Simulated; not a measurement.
Results of a calculation; reference values are marked as such.
Correlation energies from several functionals, in hartree. Species: Mg2+ [Ne]; Ca+ [Ar] 4s1; Te+ [Kr] 4d10 5s2 5p3; Mg [Ne] 3s2; Ra [Rn] 7s2. Level of theory: non-relativistic Kohn-Sham, PBE, spin-polarised, spherical densities, point nucleus (a radial shooting solver on a logarithmic mesh with Libxc functionals). Every spin shell is full or empty, so the densities are truly spherical. Functionals are evaluated on that one density, not self-consistently.

functional      Mg2+       Ca+      Te+        Mg       Ra
PW92        -0.81757   -1.5363  -4.8962  -0.88764  -9.1827
VWN5        -0.82176   -1.5435  -4.9180  -0.89176  -9.2186
Wigner      -0.52803  -0.95834  -2.6612  -0.60477  -4.7333
PBE         -0.37381  -0.74949  -2.7346  -0.40910  -5.4274
PW91        -0.41169  -0.82171  -2.9558  -0.44865  -5.8198
OP (B88)    -0.41217  -0.77471  -2.5025  -0.44382  -4.6606
revTPSS     -0.38676  -0.76897  -2.7679  -0.42696  -5.4736
r2SCAN      -0.36766  -0.75062  -2.7478  -0.41384  -5.4885

Timing: 5 timed runs behind this needed 0.17 to 0.46 s of wall time each (median 0.22 s), on one thread (processor not recorded).
